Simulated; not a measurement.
B(Cl)2(NCO) (CBCl2NO), SMILES N(B(Cl)Cl)=C=O.

Coordinates come from a PBE-D3(BJ)/def2-SVP optimisation. This is a generated structure with no PubChem entry under its InChIKey; it may be hypothetical. One conformer was computed; it need not be the lowest.

Two levels are set side by side: PBE/def2-SVPD and PBE0/def2-SVPD. Energy differences of separate SCF runs at the same geometry; the states with an electron removed or added have multiplicity 2 and 2. Differences are taken from unrounded values.

```tsv
quantity	PBE
vertical ionisation energy (eV)	10.58
vertical electron affinity (eV)	0.35
vertical singlet–triplet gap (eV)	4.61
```

Q: These are the PBE values. What does PBE0 give? (The exact figures need the calculation; the answer reports its results.)

A: 
| quantity | PBE0 | PBE minus PBE0 |
|---|---|---|
| vertical ionisation energy (eV) | 11.14 | -0.56 |
| vertical electron affinity (eV) | 0.38 | -0.03 |
| vertical singlet–triplet gap (eV) | 5.08 | -0.47 |
